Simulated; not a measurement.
Consider the cleavage of the Al–Si bond: `CS[SiH2][AlH][NH2]` + dimethylamine → `C[N](C)[AlH][NH2]` + `CS[SiH3]`.

Gas-phase electronic energies from the program, PBE0-D4/def2-TZVP geometries. CCSD(T)/CBS adds triple-zeta CCSD(T) − MP2 to the extrapolated MP2 energy (def2 sets, frozen cores). DFT in def2-TZVPP. Each species was taken in one conformer, which may not be the lowest.

```json
{"level": "r2SCAN-D4", "ΔE (kJ/mol)": "-75.6"}
{"level": "PBE0-D4", "ΔE (kJ/mol)": "-63.5"}
{"level": "BLYP", "ΔE (kJ/mol)": "-74.6"}
{"level": "r2SCAN", "ΔE (kJ/mol)": "-75.7"}
{"level": "PBE0", "ΔE (kJ/mol)": "-63.8"}
{"level": "HF/def2-SVP", "ΔE (kJ/mol)": "-84.8"}
{"level": "HF/def2-QZVPP", "ΔE (kJ/mol)": "-88.7"}
{"level": "HF/CBS(def2)", "ΔE (kJ/mol)": "-89.0"}
```

(1) What does CCSD(T)/CBS give? (Best estimate.)

Largest T1 diagnostic among the species: 0.012.

Answers

(1) Computed: -78.8 kJ/mol. The listed levels differ from it by 3.2, 15.3, 4.2, 3.1, 15.0, -6.0, -9.9, -10.2 kJ/mol.

From BLYP to BHLYP (50 % exact exchange), in def2-TZVPP and without D4, ΔE moves by −9.3 kJ/mol. Leaving LDA and LC-ωPBE aside and taking each functional with its dispersion term where it has one, the values, not all of them listed here, spread over 24.8 kJ/mol, from CAM-B3LYP-D4 to PBE-D4. LDA lies −7.3 kJ/mol from PBE without D4.

CCSD(T)/CBS has its own doubt, a few kJ/mol and more with outer-core shells, so smaller differences from it don't rank the levels.

Wall times of runs on species here (9 to 14 atoms): PBE-D4/def2-TZVPP single point (4 runs), 1.1 to 3.8 s each; CAM-B3LYP-D4/def2-TZVPP single point (4 runs), 1.4 to 4.8 s each; PBE0-D4/def2-TZVP relaxation (4 runs), 6.5 to 81 s each; PBE0-D4/def2-TZVP vibrational analysis (4 runs), 39 s to 3 min each. They ran on 2 to 4 threads of Arm Neoverse V2 or Intel Xeon Platinum 8581C (where recorded). Some hosts were shared with other jobs. The program was a development build.
